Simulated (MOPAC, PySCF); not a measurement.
[Hf(NH2)(N(CH3)2)3], neutral singlet in the gas phase. 

Cartesian coordinates (Å):
```xyz
31

Hf     0.0795    -0.2103     0.0513
N     -1.3064     0.2615    -1.4203
H     -1.8916    -0.3838    -1.9638
H     -1.5035     1.2100    -1.7600
N      0.9165    -2.0678    -0.2726
C     -0.0470    -3.1502    -0.3048
C      2.2734    -2.4902    -0.5351
H     -0.0928    -3.6630    -1.2981
H      0.1657    -3.9371     0.4617
H     -1.0762    -2.7745    -0.0888
H      2.6388    -3.2298     0.2205
H      2.3802    -2.9776    -1.5368
H      2.9661    -1.6236    -0.5112
N     -0.8069    -0.2078     1.9207
C     -0.6663    -1.2256     2.9414
C     -1.7719     0.8143     2.2741
H     -0.3137    -0.8000     3.9139
H     -1.6323    -1.7501     3.1559
H      0.0711    -1.9947     2.6301
H     -2.7985     0.3986     2.4366
H     -1.4880     1.3540     3.2122
H     -1.8531     1.5791     1.4710
N      1.5048     1.2732     0.0724
C      1.8740     2.2352     1.0874
C      2.2660     1.4011    -1.1564
H      2.9464     2.1377     1.3902
H      1.7361     3.2900     0.7403
H      1.2551     2.0940     1.9964
H      2.1428     2.4039    -1.6370
H      3.3626     1.2453    -0.9992
H      1.9397     0.6436    -1.9070
```
Charge 0, multiplicity 1.

All levels are single points at this geometry (PBE-D3(BJ)/def2-SVP); Pople sets use spherical d functions. Orbital energies aren't observables, and empty levels follow the basis.

| level | HOMO (eV) | LUMO (eV) | gap (eV) | dipole (D) | vertical IE, Delta-SCF (eV) |
|---|---|---|---|---|---|
| B3LYP-D3(BJ)/def2-TZVP in PySCF | -5.65 | -0.01 | 5.64 | 0.50 | – |
| PBE-D3(BJ)/def2-TZVP in PySCF | -4.61 | -0.48 | 4.13 | 0.49 | – |
| TPSSh-D3(BJ)/def2-TZVP in PySCF | -5.17 | 0.04 | 5.21 | 0.48 | – |
| B3LYP/6-31G* (LANL2DZ on Hf) in PySCF | -5.40 | 0.30 | 5.69 | 0.51 | 7.12 |
| B3LYP/LANL2DZ in PySCF | -5.28 | 0.39 | 5.67 | 0.44 | – |
| BP86/6-31G* (LANL2DZ on Hf) in PySCF | -4.46 | -0.36 | 4.10 | 0.49 | – |
| M06-2X/6-31G* (LANL2DZ on Hf) in PySCF | -6.94 | 0.82 | 7.75 | 0.54 | – |
| PBE/6-31G* (LANL2DZ on Hf) in PySCF | -4.35 | -0.27 | 4.08 | 0.48 | – |
| SVWN5/6-31G* (LANL2DZ on Hf) in PySCF | -4.44 | -0.45 | 3.99 | 0.50 | – |
| HF/6-31G* (LANL2DZ on Hf) in PySCF | -8.81 | 2.52 | 11.33 | 0.60 | 6.39 |
| PM6 in MOPAC | -7.55 | -0.60 | 6.95 | 0.88 | – |
| PM7 in MOPAC | -7.85 | 1.93 | 9.78 | 0.42 | – |
